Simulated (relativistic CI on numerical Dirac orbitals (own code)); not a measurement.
## Level scheme of Po LIII

Computed by Dirac-Coulomb-Breit CI, separate exchange-only KLI orbitals for each configuration, QED by a radiative potential, unscaled Slater integrals (own radial code, finite nucleus).

Configurations in the expansion (outside the closed core [Ar] 3d10): 4s²4p², 4s4p³, 4s²4p4d, 4p⁴, 4s²4d², 4s²4p4f, 4s4p²4d, 4s4p²4f, 4s²4f², 4p²4d², 4p³4d, 4s²4d4f, 4s4p4d², 4p²4f², 4p³4f, 4s4p4d4f. Levels of other configurations are missing.

The lowest level is 4s²4p² ³P0, with 69 % of that term; Hund's rules for 4s²4p² give ³P with J = 0, in agreement.

```csv
No.,Configuration,Term,J,E (10³ cm⁻¹),%,Next component (%),jj configuration (%)
1,4s²4p²,³P,0,0.0,69,31 ¹S,4p1/2^2 (100)
2,4s²4p²,³P,1,1487.4,99,,4p1/2 4p3/2 (99)
3,4s²4p²,¹D,2,1529.8,64,35 ³P,4p1/2 4p3/2 (99)
4,4s4p³,³P°,2,2482.2,47,28 ⁵S°,4s 4p3/2 (98)
5,4s4p³,³D°,1,2630.7,32,27 ¹P°,4s 4p3/2 (94)
6,4s²4p4d,³F°,2,3013.4,75,20 ¹D°,4p1/2 4d3/2 (99)
7,4s²4p²,³P,2,3049.5,64,35 ¹D,4p3/2^2 (99)
8,4s²4p²,¹S,0,3140.7,68,31 ³P,4p3/2^2 (99)
9,4s²4p4d,³D°,1,3206.6,50,28 ¹P°,4p1/2 4d3/2 (94)
10,4s²4p4d,³P°,2,3427.5,45,33 ³D°,4p1/2 4d5/2 (96)
11,4s²4p4d,³F°,3,3436.2,52,25 ¹F°,4p1/2 4d5/2 (97)
12,4s4p³,³D°,2,3936.1,49,44 ⁵S°,4s 4p1/2 4p3/2^2 (95)
13,4s4p²4d,³D,1,4019.4,43,40 ⁵F,4s 4p1/2^2 4d3/2 (99)
14,4s4p³,³D°,3,4022.9,95,3 4s²4p4d ³F°,4s 4p1/2 4p3/2^2 (95)
15,4s4p²4d,³D,2,4056.8,30,19 ⁵F,4s 4p1/2^2 4d3/2 (96)
16,4s4p³,³P°,0,4079.0,95,4 4s²4p4d ³P°,4s 4p1/2 4p3/2^2 (95)
17,4s4p³,³P°,1,4155.5,45,19 ³D°,4s 4p1/2 4p3/2^2 (94)
18,4s4p³,¹D°,2,4173.4,69,14 ³D°,4s 4p1/2 4p3/2^2 (91)
19,4s4p³,³S°,1,4191.1,38,25 ³D°,4s 4p1/2 4p3/2^2 (97)
20,4s4p²4d,³D,3,4410.6,34,20 ⁵D,4s 4p1/2^2 4d5/2 (97)
21,4s4p²4d,³F,2,4489.8,28,23 ³D,4s 4p1/2^2 4d5/2 (95)
22,4s²4p4d,³D°,2,4666.2,49,22 ¹D°,4p3/2 4d3/2 (91)
23,4s²4p4d,³P°,1,4682.8,55,35 ³D°,4p3/2 4d3/2 (94)
24,4s²4p4d,³F°,3,4683.5,45,35 ¹F°,4p3/2 4d3/2 (95)
25,4s²4p4d,³P°,0,4684.0,95,4 4s4p³ ³P°,4p3/2 4d3/2 (95)
26,4s²4p4d,³F°,4,4879.7,99,,4p3/2 4d5/2 (99)
27,4s²4p4d,³P°,2,4926.3,44,39 ¹D°,4p3/2 4d5/2 (95)
28,4s²4p4d,³D°,3,5062.1,59,39 ¹F°,4p3/2 4d5/2 (95)
29,4s²4p4f,³G,3,5079.5,70,19 ¹F,4p1/2 4f5/2 (95)
30,4s²4p4d,¹P°,1,5089.5,63,23 ³P°,4p3/2 4d5/2 (96)
```

Energies count from the lowest computed level; ° marks odd parity. Filled j subshells are mostly left out of the jj labels.

The mean weight of the leading LS term, summed over parents, in these 30 levels is 59 %, and that of the leading jj configuration (from the same eigenvectors) 96 %, so the LS labels are nominal.

At this charge energies of transitions that change n are usually good to better than 1 %, and those within a shell (Δn = 0) to a few per cent.

LS names give the leading component of a level, which can be under half, so a name can repeat, a term be missing and a line seem to break the LS rules.

The calculation behind this took 1.9 s (wall time) on one thread (processor not recorded).
